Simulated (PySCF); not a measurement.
Isomers of C6H13As, mass 160.023 u with the commonest isotopes. The calculation used PBE0-D3(BJ)/def2-SVP geometry optimisation, gas phase in PySCF. One conformer each, none proved a minimum here; rigid rotors.

Question: Order these by out-of-plane moment Σ m c² = (Ia + Ib − Ic)/2, smallest first.
A. `[CH3:1][As:2]([CH3:3])[CH2:4][CH:5]1[CH2:6][CH2:7]1` with C1–As2–C4–C5 168°, As2–C4–C5–C6 149°
B. `[CH2:1]=[C:2]([CH2:3][AsH2:4])[CH2:5][CH2:6][CH3:7]` with C1–C2–C3–As4 108°, C2–C3–As4–H -77° and -170°, C1–C2–C5–C6 78°, C2–C5–C6–C7 60°
C. `[CH3:1][AsH:2][CH2:3][CH:4]1[CH2:5][CH2:6][CH2:7]1` with C1–As2–C3–C4 -75°, As2–C3–C4–C5 -169°, C3–C4–C5–C6 142°, C4–C5–C6–C7 -19°, C5–C6–C7–C4 19°, C3–C4–C7–C6 -142°
D. `[CH3:1]/[CH:2]=[CH:3]\[CH2:4][As:5]([CH3:6])[CH3:7]` with C2–C3–C4–As5 -86°, C3–C4–As5–C6 -63°
E. `[CH3:1][CH2:2][CH2:3]/[CH:4]=[CH:5]/[CH2:6][AsH2:7]` with C1–C2–C3–C4 179°, C2–C3–C4–C5 118°, C4–C5–C6–As7 110°, C5–C6–As7–H -77° and -170°
F. `[CH2:1]=[CH:2][CH2:3][C:4]([CH3:5])([CH3:6])[AsH2:7]` with C1–C2–C3–C4 -113°, C2–C3–C4–C5 -59°, C3–C4–As7–H -74° and -167°
G. `[CH3:1][C@@H:2]([CH2:3][AsH2:4])[CH:5]1[CH2:6][CH2:7]1` with C1–C2–C3–As4 -62°, C2–C3–As4–H -72° and -165°, C1–C2–C5–C6 154°

Answer: E (19.30 u·Å²), G (24.34 u·Å²), B (51.65 u·Å²), A (53.01 u·Å²), C (53.47 u·Å²), D (56.67 u·Å²), F (64.41 u·Å²).

Question: Order these by dipole moment, smallest first.
A. `[CH3:1][C@@H:2]([CH2:3][AsH2:4])[CH:5]1[CH2:6][CH2:7]1` with C1–C2–C3–As4 -62°, C2–C3–As4–H -72° and -165°, C1–C2–C5–C6 154°
B. `[CH3:1][CH2:2][CH2:3]/[CH:4]=[CH:5]/[CH2:6][AsH2:7]` with C1–C2–C3–C4 179°, C2–C3–C4–C5 118°, C4–C5–C6–As7 110°, C5–C6–As7–H -77° and -170°
C. `[CH2:1]=[C:2]([CH2:3][AsH2:4])[CH2:5][CH2:6][CH3:7]` with C1–C2–C3–As4 108°, C2–C3–As4–H -77° and -170°, C1–C2–C5–C6 78°, C2–C5–C6–C7 60°

Answer: C (0.79 D), B (0.95 D), A (1.12 D).

Question: Order these by rotational constant B, largest first.
A. `[CH3:1][CH2:2][CH2:3]/[CH:4]=[CH:5]/[CH2:6][AsH2:7]` with C1–C2–C3–C4 179°, C2–C3–C4–C5 118°, C4–C5–C6–As7 110°, C5–C6–As7–H -77° and -170°
B. `[CH3:1][As:2]([CH3:3])[CH2:4][CH:5]1[CH2:6][CH2:7]1` with C1–As2–C4–C5 168°, As2–C4–C5–C6 149°
C. `[CH3:1]/[CH:2]=[CH:3]\[CH2:4][As:5]([CH3:6])[CH3:7]` with C2–C3–C4–As5 -86°, C3–C4–As5–C6 -63°
D. `[CH2:1]=[CH:2][CH2:3][C:4]([CH3:5])([CH3:6])[AsH2:7]` with C1–C2–C3–C4 -113°, C2–C3–C4–C5 -59°, C3–C4–As7–H -74° and -167°
E. `[CH3:1][C@@H:2]([CH2:3][AsH2:4])[CH:5]1[CH2:6][CH2:7]1` with C1–C2–C3–As4 -62°, C2–C3–As4–H -72° and -165°, C1–C2–C5–C6 154°
F. `[CH3:1][AsH:2][CH2:3][CH:4]1[CH2:5][CH2:6][CH2:7]1` with C1–As2–C3–C4 -75°, As2–C3–C4–C5 -169°, C3–C4–C5–C6 142°, C4–C5–C6–C7 -19°, C5–C6–C7–C4 19°, C3–C4–C7–C6 -142°
G. `[CH2:1]=[C:2]([CH2:3][AsH2:4])[CH2:5][CH2:6][CH3:7]` with C1–C2–C3–As4 108°, C2–C3–As4–H -77° and -170°, C1–C2–C5–C6 78°, C2–C5–C6–C7 60°

Answer: C (985.0 MHz), B (953.3 MHz), D (877.3 MHz), F (814.0 MHz), G (783.8 MHz), E (701.4 MHz), A (478.8 MHz).

```
               SMILES  point group  Ia (u·Å²)  Ib (u·Å²)  Ic (u·Å²)      κ  μa (D)  μb (D)  μc (D)
      CCC/C=C/C[AsH2]           C1     112.56    1055.41    1129.36  -0.98    0.59    0.56    0.50
      C=C(C[AsH2])CCC           C1     168.16     644.80     709.65  -0.94    0.57    0.04    0.55
    C=CCC(C)(C)[AsH2]           C1     153.85     576.08     601.12  -0.97    0.76    0.56    0.30
       C[As](C)CC1CC1           C1     134.48     530.16     558.63  -0.97    0.02    0.02    1.01
C[C@@H](C[AsH2])C1CC1           C1     119.22     720.49     791.03  -0.97    1.01    0.40    0.28
      C/C=C\C[As](C)C           C1     151.92     513.10     551.68  -0.94    0.30    0.20    0.65
        C[AsH]CC1CCC1           C1     121.40     620.88     635.35  -0.99    0.41    0.99    0.15
```

Cost: 7 timed runs behind this (PBE0-D3(BJ)/def2-SVP geometry optimisation; inputs of 20 atoms) took 2.1 to 5 min of wall time each (median 3 min), on one thread of Arm Neoverse N1 or Arm Neoverse V2. The hosts were shared with other jobs.
